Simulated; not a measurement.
Results of a calculation; reference values are marked as such.
Problem. Ionisation of the uranium ion U+, [Rn] 5f3 7s2, to [Rn] 5f4 as the strength of local exchange is varied. Level of theory: scalar-relativistic Kohn-Sham, Slater X-alpha exchange (alpha = 2/3 is LDA exchange), no correlation, spin-polarised, spherical densities, finite nucleus; open shells are filled with parallel spins first (spin-orbit coupling, left out, can overturn this in heavy ions); Fermi nuclear charge, rms radius 5.8571 fm (a radial shooting solver on a logarithmic mesh with Libxc functionals).

alpha  E(U+) (hartree)  exchange (hartree)  IE (eV)  -e of the level emptied (eV)  <r> of it (bohr)
0.691      -27954.1180           -464.4991   10.853                    9.112 (7s)             3.759
0.797      -28026.0324           -537.1427    9.967                    9.768 (7s)             3.679
0.886      -28086.5574           -598.4189    9.141                   10.339 (7s)             3.613
1          -28164.2754           -677.2844    7.982                   11.096 (7s)             3.533
x          -27937.8614           -448.1025   11.038                    8.967 (7s)             3.777

Which alpha was used in the last row?

Solution. alpha = 0.667. NIST Atomic Spectra Database: 11.6 +/- 0.4 eV (measured). The central value is not met in this range of alpha. Open shells are spherical and high-spin; term and fine-structure splittings are not resolved. Spin-orbit splitting is averaged out at the scalar-relativistic level.

Run times: 10 timed runs behind this took 0.23 to 0.26 s of wall time each (median 0.25 s), on one thread (processor not recorded).
